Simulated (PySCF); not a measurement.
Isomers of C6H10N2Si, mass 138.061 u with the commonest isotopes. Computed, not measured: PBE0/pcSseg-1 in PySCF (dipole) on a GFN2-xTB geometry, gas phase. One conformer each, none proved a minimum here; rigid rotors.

Question: Order these by rotational constant A, smallest first.
A. `[CH:1]#[C:2][C@:3]([CH3:4])([CH2:5][C:6]#[N:7])[NH:8][SiH3:9]` with C2–C3–C5–C6 180°, C2–C3–N8–Si9 38°
B. `[CH3:1][C:2]#[C:3][CH2:4][NH:5][CH2:6][SiH2:7][C:8]#[N:9]` with C3–C4–N5–C6 176°, C4–N5–C6–Si7 175°, N5–C6–Si7–C8 65°
C. `[SiH3:1][c:2]1[cH:3][cH:4][n:5][n:6]1[CH:7]1[CH2:8][CH2:9]1` with N5–N6–C7–C8 -43°
D. `[CH2:1]=[CH:2]/[C:3]([CH3:4])=[N:5]\[C@@H:6]([SiH3:7])[C:8]#[N:9]` with C1–C2–C3–C4 11°, C3–N5–C6–Si7 -86°
E. `[CH:1]#[C:2][C:3](=[CH2:4])[C@H:5]1[CH2:6][NH:7][SiH2:8][NH:9]1` with C2–C3–C5–C6 77°, C3–C5–C6–N7 158°, C5–C6–N7–Si8 -31°, C6–N7–Si8–N9 13°, N7–Si8–N9–C5 9°

Answer: A (1678 MHz), D (1785 MHz), C (2004 MHz), B (2393 MHz), E (3207 MHz).

Question: Order these by radius of gyration √(Σ m r²/M), largest first.
A. `[CH3:1][C:2]#[C:3][CH2:4][NH:5][CH2:6][SiH2:7][C:8]#[N:9]` with C3–C4–N5–C6 176°, C4–N5–C6–Si7 175°, N5–C6–Si7–C8 65°
B. `[CH:1]#[C:2][C:3](=[CH2:4])[C@H:5]1[CH2:6][NH:7][SiH2:8][NH:9]1` with C2–C3–C5–C6 77°, C3–C5–C6–N7 158°, C5–C6–N7–Si8 -31°, C6–N7–Si8–N9 13°, N7–Si8–N9–C5 9°
C. `[SiH3:1][c:2]1[cH:3][cH:4][n:5][n:6]1[CH:7]1[CH2:8][CH2:9]1` with N5–N6–C7–C8 -43°
D. `[CH2:1]=[CH:2]/[C:3]([CH3:4])=[N:5]\[C@@H:6]([SiH3:7])[C:8]#[N:9]` with C1–C2–C3–C4 11°, C3–N5–C6–Si7 -86°
E. `[CH:1]#[C:2][C@:3]([CH3:4])([CH2:5][C:6]#[N:7])[NH:8][SiH3:9]` with C2–C3–C5–C6 180°, C2–C3–N8–Si9 38°

Answer: A (2.943 Å), B (2.287 Å), D (2.257 Å), E (2.217 Å), C (2.163 Å).

Question: Order these by rotational constant B, smallest first.
A. `[CH:1]#[C:2][C:3](=[CH2:4])[C@H:5]1[CH2:6][NH:7][SiH2:8][NH:9]1` with C2–C3–C5–C6 77°, C3–C5–C6–N7 158°, C5–C6–N7–Si8 -31°, C6–N7–Si8–N9 13°, N7–Si8–N9–C5 9°
B. `[CH2:1]=[CH:2]/[C:3]([CH3:4])=[N:5]\[C@@H:6]([SiH3:7])[C:8]#[N:9]` with C1–C2–C3–C4 11°, C3–N5–C6–Si7 -86°
C. `[CH:1]#[C:2][C@:3]([CH3:4])([CH2:5][C:6]#[N:7])[NH:8][SiH3:9]` with C2–C3–C5–C6 180°, C2–C3–N8–Si9 38°
D. `[CH3:1][C:2]#[C:3][CH2:4][NH:5][CH2:6][SiH2:7][C:8]#[N:9]` with C3–C4–N5–C6 176°, C4–N5–C6–Si7 175°, N5–C6–Si7–C8 65°
E. `[SiH3:1][c:2]1[cH:3][cH:4][n:5][n:6]1[CH:7]1[CH2:8][CH2:9]1` with N5–N6–C7–C8 -43°

Answer: D (497.4 MHz), A (849.2 MHz), B (999.5 MHz), C (1126 MHz), E (1214 MHz).

```
                      SMILES  point group  Ia (u·Å²)  Ib (u·Å²)  Ic (u·Å²)      κ  μa (D)  μb (D)  μc (D)
    C#CC(=C)[C@H]1CN[SiH2]N1           C1     157.57     595.14     691.12  -0.90    0.16    0.16    0.21
C=C/C(C)=N\[C@@H]([SiH3])C#N           C1     283.17     505.63     618.12  -0.62    1.24    2.61    1.37
          [SiH3]c1ccnn1C1CC1      near Cs     252.23     416.13     623.11  -0.32    0.37    1.53    0.01
     C#C[C@](C)(CC#N)N[SiH3]           C1     301.24     448.77     607.50  -0.30    2.44    2.03    0.58
            CC#CCNC[SiH2]C#N           C1     211.20    1015.96    1164.95  -0.94    1.30    3.20    0.22
```

Cost: 5 timed runs behind this (PBE0/pcSseg-1 NMR shielding; inputs of 19 atoms) took 39 s to 2.4 min of wall time each (median 54 s), on one thread of various Arm Neoverse and Intel Xeon processors (where recorded). Some hosts were shared, so the times are rough.
